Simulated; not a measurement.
The numbers below are computed, except where a source is named.
All-electron atom: Am4+ in [Xe] 4f14 5d10 5f5 6p6 7p2 (not the ground configuration). Level of theory: scalar-relativistic Kohn-Sham, PBEsol, spin-polarised, spherical densities, finite nucleus; open shells are filled with parallel spins first (spin-orbit coupling, left out, can overturn this in heavy ions); Fermi nuclear charge, rms radius 5.9048 fm (a radial shooting solver on a logarithmic mesh with Libxc functionals).

Local quantities along the radius. ELF = 1/(1 + alpha^2) is the electron localisation function; alpha = (tau - tau_W)/tau_unif compares the Pauli kinetic energy density with that of the uniform gas (summed over spins); 4 pi r^2 rho is in e/bohr; -r V(r) is the screened charge that the Kohn-Sham potential of spin up presents (atomic units); s = |grad rho|/(2 (3 pi^2)^(1/3) rho^(4/3)) is the reduced gradient. tau is taken from the large components.

| r (bohr) | ELF | alpha | 4 pi r^2 rho | -r V(r) | s |
|---|---|---|---|---|---|
| 0.001583 | 0.999 | 0.02703 | 45.34 | 93.94 | 0.7783 |
| 0.001843 | 0.999 | 0.03028 | 53.70 | 93.76 | 0.7414 |
| 0.002163 | 0.999 | 0.03467 | 63.59 | 93.53 | 0.7104 |
| 0.002518 | 0.998 | 0.04011 | 73.92 | 93.29 | 0.6882 |
| 0.002955 | 0.998 | 0.04772 | 85.54 | 92.99 | 0.6719 |
| 0.00344 | 0.997 | 0.05755 | 96.95 | 92.66 | 0.6632 |
| 0.004037 | 0.995 | 0.07195 | 108.8 | 92.26 | 0.6609 |
| 0.004699 | 0.992 | 0.09147 | 119.2 | 91.83 | 0.6653 |
| 0.005515 | 0.985 | 0.1216 | 128.5 | 91.30 | 0.6766 |
| 0.00642 | 0.974 | 0.1648 | 134.9 | 90.73 | 0.6932 |
| 0.007534 | 0.948 | 0.2350 | 138.3 | 90.05 | 0.7150 |
| 0.008771 | 0.897 | 0.3394 | 138.1 | 89.31 | 0.7362 |
| 0.01029 | 0.794 | 0.5098 | 134.6 | 88.42 | 0.7509 |
| 0.01198 | 0.642 | 0.7467 | 129.2 | 87.47 | 0.7442 |
| 0.01406 | 0.471 | 1.060 | 123.7 | 86.33 | 0.6959 |
| 0.0165 | 0.360 | 1.334 | 121.3 | 85.04 | 0.5930 |
| 0.01921 | 0.338 | 1.399 | 124.6 | 83.68 | 0.4627 |
| 0.02254 | 0.404 | 1.215 | 135.5 | 82.08 | 0.3435 |
| 0.02624 | 0.529 | 0.9435 | 151.9 | 80.40 | 0.2871 |
| 0.0308 | 0.662 | 0.7141 | 171.1 | 78.43 | 0.2903 |
| 0.03585 | 0.735 | 0.6011 | 184.8 | 76.35 | 0.3337 |
| 0.04207 | 0.736 | 0.5989 | 188.1 | 73.95 | 0.3992 |
| 0.04898 | 0.655 | 0.7257 | 179.1 | 71.45 | 0.4568 |
| 0.05748 | 0.492 | 1.017 | 162.5 | 68.58 | 0.4707 |
| 0.06692 | 0.366 | 1.315 | 150.6 | 65.65 | 0.3955 |
| 0.07853 | 0.376 | 1.289 | 152.3 | 62.36 | 0.2618 |
| 0.09142 | 0.514 | 0.9728 | 166.7 | 59.05 | 0.2011 |
| 0.1073 | 0.664 | 0.7111 | 181.2 | 55.38 | 0.2425 |
| 0.1249 | 0.701 | 0.6526 | 178.1 | 51.73 | 0.3372 |
| 0.1466 | 0.589 | 0.8347 | 153.4 | 47.76 | 0.4360 |
| 0.1706 | 0.382 | 1.272 | 125.3 | 43.89 | 0.4313 |
| 0.2002 | 0.319 | 1.462 | 113.5 | 39.78 | 0.2585 |
| 0.2331 | 0.484 | 1.033 | 122.7 | 35.93 | 0.1533 |
| 0.2735 | 0.676 | 0.6925 | 133.4 | 31.93 | 0.2144 |
| 0.3184 | 0.714 | 0.6328 | 123.8 | 28.30 | 0.3453 |
| 0.3737 | 0.597 | 0.8209 | 93.37 | 24.77 | 0.4959 |
| 0.4385 | 0.367 | 1.312 | 62.62 | 21.53 | 0.5480 |
| 0.5105 | 0.308 | 1.499 | 47.74 | 18.76 | 0.3941 |
| 0.5991 | 0.505 | 0.9907 | 44.17 | 16.17 | 0.2798 |
| 0.6974 | 0.657 | 0.7223 | 41.25 | 13.95 | 0.3471 |
| 0.8185 | 0.616 | 0.7899 | 33.24 | 11.89 | 0.4803 |
| 0.9528 | 0.466 | 1.071 | 23.96 | 10.24 | 0.5751 |
| 1.118 | 0.360 | 1.333 | 16.66 | 8.831 | 0.5815 |
| 1.302 | 0.393 | 1.242 | 12.41 | 7.788 | 0.5747 |
| 1.528 | 0.476 | 1.050 | 8.909 | 6.926 | 0.6953 |
| 1.778 | 0.427 | 1.159 | 5.698 | 6.263 | 0.9551 |
| 2.087 | 0.183 | 2.110 | 3.016 | 5.689 | 1.273 |
| 2.429 | 0.082 | 3.356 | 1.679 | 5.269 | 1.190 |
| 2.851 | 0.227 | 1.843 | 1.229 | 5.189 | 0.7779 |
| 3.319 | 0.570 | 0.8683 | 1.014 | 5.099 | 0.9428 |
| 3.895 | 0.654 | 0.7281 | 0.6496 | 4.870 | 1.637 |
| 4.534 | 0.499 | 1.002 | 0.2980 | 4.595 | 2.830 |
| 5.321 | 0.203 | 1.979 | 0.08806 | 4.479 | 5.301 |
| 6.195 | 0.037 | 5.084 | 0.01822 | 4.398 | 10.77 |
| 7.269 | 0.003 | 19.42 | 0.002077 | 4.231 | 26.41 |
| 8.463 | 0.000 | 100.3 | 0.0001519 | 4.104 | 72.95 |

On this mesh the ELF has minima near r = 0.019, 0.067, 0.20, 0.51, 1.1, 2.4 bohr, which separate the shells, and maxima near 0.042 (0.74), 0.12 (0.70), 0.32 (0.71), 0.70 (0.66), 1.5 (0.48), 3.9 (0.65).

The run behind this needed 0.46 s on one thread of Intel Xeon Platinum 8259CL. The host was shared with other jobs, which can slow a run.
